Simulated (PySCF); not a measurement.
**NMR parameters of GeH2Me(NEt2)**

GeH2Me(NEt2), C5H15GeN, point group C1.

Geometry:
| atom | x (Å) | y (Å) | z (Å) |
| --- | --- | --- | --- |
| Ge1 | 1.038 | 1.347 | 0.692 |
| H2 | 1.129 | 1.330 | 2.232 |
| H3 | 2.442 | 1.459 | 0.058 |
| C4 | -0.051 | 2.862 | 0.098 |
| H5 | -1.020 | 2.871 | 0.617 |
| H6 | -0.237 | 2.792 | -0.984 |
| H7 | 0.465 | 3.813 | 0.302 |
| N8 | 0.361 | -0.286 | 0.197 |
| C9 | -0.636 | -0.951 | 1.005 |
| C10 | -2.076 | -0.514 | 0.750 |
| C11 | 0.498 | -0.739 | -1.171 |
| C12 | 1.275 | -2.044 | -1.303 |
| H13 | -0.393 | -0.793 | 2.069 |
| H14 | -0.558 | -2.044 | 0.851 |
| H15 | -2.213 | 0.554 | 0.986 |
| H16 | -2.360 | -0.659 | -0.305 |
| H17 | -2.782 | -1.091 | 1.367 |
| H18 | -0.492 | -0.849 | -1.657 |
| H19 | 1.017 | 0.040 | -1.756 |
| H20 | 2.289 | -1.928 | -0.893 |
| H21 | 0.783 | -2.863 | -0.755 |
| H22 | 1.355 | -2.353 | -2.357 |

GIAO calculations in PySCF 2.14.0 with density-fitted response routines on the PBE0-D3(BJ)/def2-SVP structure: isolated species, non-relativistic, equivalent atoms averaged; basis pcSseg-1 (pcSseg-2 on Ge).

Q: Give the isotropic shieldings (ppm) with B3LYP, PBE, PBE0.

A: 
```tsv
atoms	environment	B3LYP	PBE	PBE0
Ge1	germanium bonded to C, N, 2 H	1335	1309	1371
N8	nitrogen bonded to 2 C, Ge	213.1	207.7	223.3
C9/C11	carbon bonded to C, N, 2 H	134.8	134.6	141.2
C10/C12	carbon bonded to C, 3 H	163.1	164.6	168.7
C4	carbon bonded to Ge, 3 H	178.1	178.5	184.1
H2/H3	hydrogen on a germanium bonded to C, N	26.65	26.21	26.50
H13/H14/H18/H19	hydrogen on a carbon bonded to C, N	28.55	28.20	28.47
H15/H16/H17/H20/H21/H22	hydrogen on a carbon bonded to C	30.40	30.23	30.31
H5/H6/H7	hydrogen on a carbon bonded to Ge	31.02	30.81	30.92
HOMO–LUMO gap (eV)	–	6.42	4.80	6.92
```

Q: And the chemical shifts, against references computed in the same way?

A: 
```csv
atoms,"nucleus, reference",B3LYP,PBE,PBE0
N8,"$^{15}$N, NH3",50.4,57.3,42.3
C9/C11,"$^{13}$C, TMS",44.5,45.4,43.2
C10/C12,"$^{13}$C, TMS",16.2,15.4,15.7
C4,"$^{13}$C, TMS",1.2,1.6,0.3
H2/H3,"$^{1}$H, TMS",4.73,4.98,4.77
H13/H14/H18/H19,"$^{1}$H, TMS",2.84,3.00,2.80
H15/H16/H17/H20/H21/H22,"$^{1}$H, TMS",0.98,0.96,0.96
H5/H6/H7,"$^{1}$H, TMS",0.36,0.38,0.35
```

Q: Which part of the shielding of Ge1 depends on the functional?

A: Diamagnetic: B3LYP 2760, PBE 2761, PBE0 2761 ppm; paramagnetic: B3LYP -1425, PBE -1452, PBE0 -1390 ppm. The diamagnetic part, set mainly by inner electrons, hardly moves; the paramagnetic part goes with low-lying magnetically allowed excitations and carries the spread.

Q: What couplings does PBE/pcJ-1 (pcSseg-1 on Ge) (spin–dipole term only in couplings to heteroatoms) give?

A: $^{1}J$(C9,H13) = 124.4, $^{1}J$(C4,H5) = 123.5, $^{1}J$(C10,H15) = 120.2, $^{1}J$(C9,C10) = 32.4, $^{1}J$(N8,C9) = -5.9, $^{2}J$(H13,H14) = -14.4, $^{2}J$(H2,C4) = 12.7, $^{2}J$(H15,H16) = -12.1, $^{2}J$(H5,H6) = -11.7, $^{2}J$(H2,H3) = 9.3, $^{2}J$(H2,N8) = -6.5, $^{2}J$(C9,H15) = -2.8, $^{3}J$(H13,H15) = 7.3, $^{3}J$(C9,H18) = 6.1 Hz (averaged over equivalent pairs; isotopes $^{13}$C, $^{1}$H, $^{15}$N).

Relativistic effects, spin–orbit coupling among them, are left out; they matter for Ge and for the light atoms bonded to it. Experimental scales use liquid or dissolved standards, which lie at an offset from isolated NH3 (liquid NH3: subtract about 20 ppm).

Wall-clock times with 22 atoms in the input: B3LYP/pcSseg-1 Ge:pcSseg-2 NMR shielding, 36 s; PBE/pcSseg-1 Ge:pcSseg-2 NMR shielding, 52 s; PBE0/pcSseg-1 Ge:pcSseg-2 NMR shielding, 52 s; PBE/pcJ-1 Ge:pcSseg-1 indirect spin-spin coupling, 70 s. They ran on 2 threads of Intel Xeon Platinum 8259CL. Each time covers all that its run computed. The hosts were shared with other jobs.
